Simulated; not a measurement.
Reactions of Ge6H14 (`[GeH3][GeH2][GeH2][GeH2][GeH2][GeH3]`).

Isolated molecules relaxed with PBE0-D4/def2-TZVP; ΔE leaves out vibrations. CCSD(T)/CBS is the MP2 limit (def2-TZVPP, def2-QZVPP) plus CCSD(T) − MP2 in def2-TZVPP, frozen cores. This one scheme is used for every species. Functionals use def2-TZVPP. For Ge outer-core shells are correlated without core-valence functions, which leaves a few kJ/mol of doubt a bond. Scalar relativity is left out up to krypton. Each species was taken in one conformer, which may not be the lowest.

```
                                                                                                                                 reaction  ωB97X-V (kJ/mol)
                             `[GeH3][GeH2][GeH2][GeH2][GeH2][GeH3]` + `[SH][GeH3]` → `[GeH3][S][GeH3]` + `[GeH3][GeH2][GeH2][GeH2][GeH3]`               -11
                                        `[GeH3][GeH2][GeH2][GeH2][GeH2][GeH3]` + `CBS` → `CB[S][GeH3]` + `[GeH3][GeH2][GeH2][GeH2][GeH3]`                -2
                          `[GeH3][GeH2][GeH2][GeH2][GeH2][GeH3]` + `C=C[SiH3]` → `C=[C]([SiH3])[GeH3]` + `[GeH3][GeH2][GeH2][GeH2][GeH3]`                48
`[GeH3][GeH2][GeH2][GeH2][GeH2][GeH3]` + `[SiH3][SiH2][SiH2][GeH3]` → `[GeH3][SiH2][SiH2][SiH2][GeH2][GeH3]` + `[GeH3][GeH2][GeH2][GeH3]`                14
                           `[GeH3][GeH2][GeH2][GeH2][GeH2][GeH3]` + `F[SiH]1CO1` → `F[Si]1([GeH3])CO1` + `[GeH3][GeH2][GeH2][GeH2][GeH3]`                20
                                      `[GeH3][GeH2][GeH2][GeH2][GeH2][GeH3]` + `O=CO` → `O=C[O][GeH3]` + `[GeH3][GeH2][GeH2][GeH2][GeH3]`                 3
`[GeH3][GeH2][GeH2][GeH2][GeH2][GeH3]` + `[SiH3][SiH2][SiH2][GeH3]` → `[GeH3][SiH2][SiH2][SiH2][GeH3]` + `[GeH3][GeH2][GeH2][GeH2][GeH3]`                13
                                          `[GeH3][GeH2][GeH2][GeH2][GeH2][GeH3]` + `BS` → `B[S][GeH3]` + `[GeH3][GeH2][GeH2][GeH2][GeH3]`                -1
                          `[GeH3][GeH2][GeH2][GeH2][GeH2][GeH3]` + `OC#C[SiH3]` → `[SiH3]C#C[O][GeH3]` + `[GeH3][GeH2][GeH2][GeH2][GeH3]`                -6
                                        `[GeH3][GeH2][GeH2][GeH2][GeH2][GeH3]` + `OBF` → `FB[O][GeH3]` + `[GeH3][GeH2][GeH2][GeH2][GeH3]`                10
```

Task: Give the CCSD(T)/CBS values in the same order. (An estimate is asked.)

Result: the program gave: -9, 1, 48, 15, 25, 9, 15, 3, 1, 19 kJ/mol.

Largest T1 diagnostic: 0.016, for `O=CO`.

Wall-clock times of runs on species here (5 to 20 atoms): PBE0-D4/def2-TZVPP single point (22 runs), 0.55 to 12 s each on 2 to 11 threads, plus one NVIDIA H100 GPU for 5 of the runs; MP2/def2-QZVPP single point (19 runs), 7.5 to 31 s each on 2 to 11 threads, plus one NVIDIA H100 GPU for 5 of the runs; CCSD(T)/def2-TZVPP single point (22 runs), 1.5 s to 4.9 min each on 2 to 11 threads, plus one NVIDIA H100 GPU for 5 of the runs; CCSD(T)/def2-QZVPP single point (3 runs), 12 s to 8 min each on 2 threads. They ran on various AMD EPYC, Arm Neoverse and Intel Xeon processors (where recorded). Some hosts and some GPUs were shared, and the program was a development build.
